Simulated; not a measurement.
`C[SiH](N)[GaH2]` + H₂Se → `[GaH2][SeH]` + `C[SiH2]N` at 500 K and 1 bar (cleavage of the Ga–Si bond).

Computed with an electronic-structure code on PBE0-D4/def2-TZVP structures; ΔE is electronic, products minus reactants. CCSD(T)/CBS adds triple-zeta CCSD(T) − MP2 to the extrapolated MP2 energy (def2 sets, frozen cores). For Ga, Se outer-core shells are correlated without core-valence functions, which leaves a few kJ/mol of doubt a bond. Scalar relativity is left out up to krypton. One conformer a species, not always the lowest.

| species | CCSD(T)/CBS energy (Eh) | H − E (kJ/mol) | S (J/(mol·K)) |
| --- | --- | --- | --- |
| `C[SiH](N)[GaH2]` | -2310.60928 | 277.8 | 452.2 |
| H₂Se | -2401.89790 | 53.1 | 237.8 |
| `[GaH2][SeH]` | -4326.46797 | 84.9 | 327.9 |
| `C[SiH2]N` | -386.08232 | 247.9 | 360.4 |

H − E and S are ideal-gas, rigid-rotor, harmonic terms from PBE0-D4/def2-TZVP, for one conformer and one mirror image of each species. 1 Eh = 2625.50 kJ/mol, R = 8.31446 J/(mol·K).

Problem. By hand: ΔE, ΔH, ΔS and ΔG.

Solution. ΔE = (-4326.46797) + (-386.08232) − (-2310.60928) − (-2401.89790) = -0.04311 Eh = -113.2 kJ/mol. Δ(H − E) = 84.9 + 247.9 − 277.8 − 53.1 = 1.9, so ΔH = -111.3 kJ/mol. ΔS = 327.9 + 360.4 − 452.2 − 237.8 = -1.7 J/(mol·K). ΔG = -111.3 − 500 × (-1.7)/1000 = -110.5 kJ/mol.

Problem. By hand: the equilibrium constant, and the temperature at which ΔG would vanish if ΔH and ΔS stayed fixed.

Solution. log₁₀ K = −ΔG/(RT ln 10) = 11.5. ΔG = 0 at ΔH/ΔS = 65471 K, far beyond where these terms or the molecules hold.

The number of gas molecules stays the same, so ΔS is small and ΔH decides. A doubt of 5 kJ/mol in ΔE shifts log₁₀ K by 0.5 here. Other conformers and mirror images would add mixing entropy, several J/(mol·K) or more a flexible species. These are equilibria of isolated gas molecules and say nothing of rates. Largest T1 diagnostic: 0.012 (customary marks: 0.02 for closed shells, 0.045 for open ones).

Wall times of runs on species here (3 to 12 atoms): PBE0-D4/def2-TZVP relaxation (4 runs), 3.7 to 64 s each; PBE0-D4/def2-TZVP vibrational analysis (4 runs), 4.5 s to 2.8 min each. They ran on 2 to 4 threads of AMD EPYC 7R13 or Arm Neoverse V1 (where recorded). Some hosts were shared with other jobs. The program was a development build.
